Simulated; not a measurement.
Values are calculated unless marked as measured or tabulated.
All-electron atom: Dy in [Xe] 4f10 6s2.

Level of theory: Dirac Kohn-Sham, XLYP, spin-unpolarised, spherical densities, finite nucleus; open shells are shared between the two j in proportion to 2j + 1; Fermi nuclear charge, rms radius 5.2218 fm (a radial shooting solver on a logarithmic mesh with Libxc functionals).

Energy parts (Ry):
part                       energy
total                 -24337.5809
kinetic                26693.0658
electron-nucleus      -60004.6184
Hartree                 9506.1452
exchange-correlation    -532.1736

Orbitals (lengths in bohr, moments of r in powers of bohr):
orbital,occ.,eigenvalue (Ry),<r>,<1/r>,small-component weight
1s1/2,2,-3939.563,0.02112,74.56,6.07e-02
2s1/2,2,-655.6941,0.08922,17.86,1.35e-02
2p1/2,2,-623.6868,0.07437,17.84,1.35e-02
2p3/2,4,-564.8454,0.08142,15.62,1.25e-02
3s1/2,2,-145.9248,0.2341,6.525,4.31e-03
3p1/2,2,-131.9463,0.2238,6.441,4.25e-03
3p3/2,4,-119.7281,0.2371,5.876,3.96e-03
3d3/2,4,-95.67248,0.2096,5.758,3.84e-03
3d5/2,6,-93.00418,0.2138,5.619,3.75e-03
4s1/2,2,-28.83936,0.5298,2.728,1.38e-03
4p1/2,2,-23.32411,0.5403,2.620,1.30e-03
4p3/2,4,-20.59101,0.5709,2.426,1.19e-03
4d3/2,4,-11.50482,0.6035,2.205,1.02e-03
4d5/2,6,-11.00998,0.6144,2.157,9.87e-04
5s1/2,2,-3.57294,1.302,1.024,2.81e-04
5p1/2,2,-2.09159,1.475,0.8950,2.18e-04
5p3/2,4,-1.74738,1.585,0.8242,1.90e-04
6s1/2,2,-0.26780,4.102,0.3073,2.70e-05
4f5/2,4.28571,-0.24955,0.8714,1.565,5.70e-04
4f7/2,5.71429,-0.18509,0.8950,1.538,5.54e-04

The highest occupied level is 4f7/2 at -2.518 eV. Summed over all electrons, <r^2> = 78.10 bohr^2, which gives a Langevin (diamagnetic) susceptibility term of -61.9 x 10^-6 cm^3/mol.

Cost: the calculation behind this took 0.15 s (wall time) on one thread (processor not recorded).
